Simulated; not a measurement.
Results of a calculation; reference values are marked as such.
Coulomb parameter of the 5f shell of the neptunium ion Np2+ in the model configuration [Rn] 5f3.5 7s1.5, as a second difference U = [E(n + 0.5) + E(n - 0.5) - 2 E(n)] / (0.5)^2 with all orbitals relaxed. "Bare": the charge of the atom changes with n. "Screened": the 7s shell takes up the change at fixed total charge, which measures U(5f,5f) + U(7s,7s) - 2 U(5f,7s). Level of theory: scalar-relativistic Kohn-Sham, BLYP, spin-unpolarised, spherical densities, point nucleus (a radial shooting solver on a logarithmic mesh with Libxc functionals).

case              configuration  E - E(n) (eV)
start          [Rn] 5f3.5 7s1.5          0.000
bare +0.5        [Rn] 5f4 7s1.5         -9.119
bare -0.5        [Rn] 5f3 7s1.5         12.400
screened +0.5      [Rn] 5f4 7s1         -1.886
screened -0.5      [Rn] 5f3 7s2          2.849

U(bare) = 13.123 eV, U(screened by 7s) = 3.851 eV, against the Slater integral F0(5f,5f) = 18.635 eV with frozen orbitals.

Timing: 5 timed runs behind this needed 0.2 to 0.22 s of wall time each (median 0.21 s), on one thread (processor not recorded).
